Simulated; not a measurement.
No LVIII, configuration [Kr] 4d9 (the NIST ground configuration). Calculated with a radial shooting solver on a logarithmic mesh with Libxc functionals: non-relativistic Kohn-Sham, LDA (Slater exchange, Perdew-Wang correlation), spin-unpolarised, spherical densities, point nucleus; relativity is left out, which matters for an element this heavy.

Normalised radial functions P(r) = r R(r), r in bohr:

```
   r/bohr * 3d, o 4d (the largest magnitude, 2.97, reaches the edge; | marks zero, & curves that meet)
0.0005558                             &
0.0007065                             &
0.0008982                             &
 0.001142                             &
  0.00144                             &
 0.001831                             &
 0.002327                             &
 0.002958                             &
 0.003761                             &
 0.004781                             &
 0.006078                             &
 0.007726                             &
 0.009744                             &
  0.01239                             o*
  0.01575                             |&
  0.02002                             | o*
  0.02545                             |  o*
  0.03235                             |    o *
  0.04113                             |      o   *
  0.05228                             |         o     *
  0.06593                             |           o        *
  0.08382                             |            o            *
   0.1066                             |         o                *
   0.1355                             | o                     *
   0.1722                     o       |                 *
   0.2189            o                |         *
   0.2783         o                   |   *
   0.3538             o               |*
   0.4461                     o       *
   0.5672                          o  *
    0.721                            o*
   0.9166                             &
```

3d: eigenvalue -7790.1 eV, 0 radial nodes, <r> = 0.123 bohr, 90 % of the charge inside 0.188 bohr. 4d: eigenvalue -3680.6 eV, 1 radial node at r = 0.144 bohr, <r> = 0.277 bohr, 90 % of the charge inside 0.402 bohr.

Timing: the calculation behind this took 0.07 s (wall time) on one thread (processor not recorded).
